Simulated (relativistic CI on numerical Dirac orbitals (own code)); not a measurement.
## Electric-dipole transitions in Ac XLII

These numbers are calculated, not measured: Dirac-Coulomb-Breit CI, orbitals from a KLI potential per configuration, QED by a radiative potential, unscaled Slater integrals (own radial code, finite nucleus).

CI space (outside the closed core [Ar] 3d10): 4s²4p⁶4d¹⁰4f², 4s²4p⁶4d⁹4f³, 4s²4p⁶4d¹⁰4f5s, 4s²4p⁵4d¹⁰4f³, 4s²4p⁶4d¹⁰4f5p, 4s²4p⁶4d¹⁰5s², 4s4p⁶4d¹⁰4f³, 4s²4p⁶4d¹⁰5s5p, 4s²4p⁶4d¹⁰4f5d, 4s²4p⁶4d⁹4f²5s, 4s²4p⁶4d¹⁰5p², 4s²4p⁶4d¹⁰5s5d, 4s²4p⁶4d⁹4f5s², 4s²4p⁶4d¹⁰4f5f, 4s²4p⁶4d⁹4f²5p, 4s²4p⁶4d¹⁰5p5d. Levels of other configurations are missing.

| λ vac (nm) | Lower | Upper | A (s⁻¹) | log gf | S velocity/length |
| --- | --- | --- | --- | --- | --- |
| 3.9323 | 4s²4p⁶4d¹⁰4f² ³H4 [1] | 4s²4p⁶4d⁹4f³ ³G°3 [159] | 1.51e+11 | -0.61 | 0.66 |
| 3.9693 | 4s²4p⁶4d¹⁰4f² ³H5 [3] | 4s²4p⁶4d⁹4f³ ³F°4 [200] | 1.44e+11 | -0.51 | 0.65 |
| 3.9763 | 4s²4p⁶4d¹⁰4f² ³H4 [1] | 4s²4p⁶4d⁹4f³ ³I°5 [142] | 4.28e+11 | 0.05 | 0.79 |
| 3.9840 | 4s²4p⁶4d¹⁰4f² ³H4 [1] | 4s²4p⁶4d⁹4f³ ³G°5 [137] | 8.31e+10 | -0.66 | 0.77 |
| 3.9844 | 4s²4p⁶4d¹⁰4f² ³F2 [2] | 4s²4p⁶4d⁹4f³ ³G°3 [159] | 1.96e+11 | -0.49 | 0.77 |
| 4.0004 | 4s²4p⁶4d¹⁰4f² ³H5 [3] | 4s²4p⁶4d⁹4f³ ³I°5 [188] | 5.38e+10 | -0.85 | 0.70 |
| 4.0015 | 4s²4p⁶4d¹⁰4f² ³F3 [5] | 4s²4p⁶4d⁹4f³ ³F°4 [200] | 1.28e+11 | -0.56 | 0.75 |
| 4.0017 | 4s²4p⁶4d¹⁰4f² ³F3 [5] | 4s²4p⁶4d⁹4f³ ³F°3 [199] | 2.05e+11 | -0.46 | 0.72 |
| 4.0075 | 4s²4p⁶4d¹⁰4f² ³H5 [3] | 4s²4p⁶4d⁹4f³ ³H°6 [186] | 7.13e+10 | -0.65 | 0.79 |
| 4.0082 | 4s²4p⁶4d¹⁰4f² ³F2 [2] | 4s²4p⁶4d⁹4f³ ³F°2 [152] | 1.85e+11 | -0.65 | 0.71 |
| 4.0196 | 4s²4p⁶4d¹⁰4f² ³H5 [3] | 4s²4p⁶4d⁹4f³ ³G°5 [182] | 4.61e+10 | -0.91 | 0.68 |
| 4.0215 | 4s²4p⁶4d¹⁰4f² ¹G4 [4] | 4s²4p⁶4d⁹4f³ ³F°3 [191] | 1.10e+11 | -0.73 | 0.63 |
| 4.0271 | 4s²4p⁶4d¹⁰4f² ¹G4 [4] | 4s²4p⁶4d⁹4f³ ³F°4 [189] | 9.49e+10 | -0.68 | 0.71 |
| 4.0299 | 4s²4p⁶4d¹⁰4f² ¹G4 [4] | 4s²4p⁶4d⁹4f³ ³I°5 [188] | 1.75e+11 | -0.33 | 0.74 |
| 4.0423 | 4s²4p⁶4d¹⁰4f² ¹G4 [4] | 4s²4p⁶4d⁹4f³ ³F°3 [184] | 8.38e+10 | -0.84 | 0.63 |
| 4.0450 | 4s²4p⁶4d¹⁰4f² ³H5 [3] | 4s²4p⁶4d⁹4f³ ³H°6 [172] | 1.47e+11 | -0.33 | 0.76 |
| 4.0472 | 4s²4p⁶4d¹⁰4f² ³H4 [1] | 4s²4p⁶4d⁹4f³ ³F°3 [114] | 6.26e+10 | -0.97 | 0.64 |
| 4.0480 | 4s²4p⁶4d¹⁰4f² ³H5 [3] | 4s²4p⁶4d⁹4f³ ³G°5 [170] | 6.19e+10 | -0.78 | 0.69 |
| 4.0509 | 4s²4p⁶4d¹⁰4f² ³H5 [3] | 4s²4p⁶4d⁹4f³ ³F°4 [168] | 7.19e+10 | -0.80 | 0.63 |
| 4.0583 | 4s²4p⁶4d¹⁰4f² ¹G4 [4] | 4s²4p⁶4d⁹4f³ ³G°4 [177] | 9.68e+10 | -0.67 | 0.69 |
| 4.0655 | 4s²4p⁶4d¹⁰4f² ³H4 [1] | 4s²4p⁶4d⁹4f³ ³H°4 [107] | 1.99e+11 | -0.35 | 0.69 |
| 4.0700 | 4s²4p⁶4d¹⁰4f² ³F3 [5] | 4s²4p⁶4d⁹4f³ ⁵F°2 [176] | 1.84e+11 | -0.64 | 0.65 |
| 4.0704 | 4s²4p⁶4d¹⁰4f² ³H6 [7] | 4s²4p⁶4d⁹4f³ ³I°7 [195] | 7.23e+10 | -0.57 | 0.77 |
| 4.0855 | 4s²4p⁶4d¹⁰4f² ³H6 [7] | 4s²4p⁶4d⁹4f³ ³H°6 [190] | 2.21e+11 | -0.14 | 0.69 |
| 4.1081 | 4s²4p⁶4d¹⁰4f² ³H5 [3] | 4s²4p⁶4d⁹4f³ ³H°6 [151] | 1.04e+11 | -0.47 | 0.77 |
| 4.1290 | 4s²4p⁶4d¹⁰4f² ³H5 [3] | 4s²4p⁶4d⁹4f³ ³I°5 [142] | 5.06e+10 | -0.85 | 0.76 |
| 4.1295 | 4s²4p⁶4d¹⁰4f² ¹G4 [4] | 4s²4p⁶4d⁹4f³ ³G°5 [153] | 5.92e+10 | -0.78 | 0.78 |
| 4.1687 | 4s²4p⁶4d¹⁰4f² ¹G4 [4] | 4s²4p⁶4d⁹4f³ ³G°5 [137] | 5.01e+10 | -0.84 | 0.75 |
| 4.1912 | 4s²4p⁶4d¹⁰4f² ¹I6 [11] | 4s²4p⁶4d⁹4f³ ³I°7 [195] | 9.45e+10 | -0.43 | 0.77 |
| 4.2083 | 4s²4p⁶4d¹⁰4f² ³H6 [7] | 4s²4p⁶4d⁹4f³ ³I°7 [149] | 4.47e+10 | -0.75 | 0.79 |

Terms are leading LS components. Brackets give the number of a level in order of energy, since labels repeat. The list gives strong lines, with weight on those to low levels, among the lowest 200 of 1671 levels, so that lines to higher ones, which can be the strongest, are missing. Levels whose partners in the same complex of configurations lie outside the list can be far off, and so can their lines. Rates are taken at the computed energies, electric ones in the length gauge. A velocity-to-length ratio far from 1 marks an uncertain rate.

At this charge energies of transitions that change n are usually good to better than 1 %, and those within a shell (Δn = 0) to a few per cent.

LS names give the leading component of a level, which can be under half, so a name can repeat, a term be missing and a line seem to break the LS rules.

The run behind this took 1.9 s of wall time on one thread (processor not recorded).
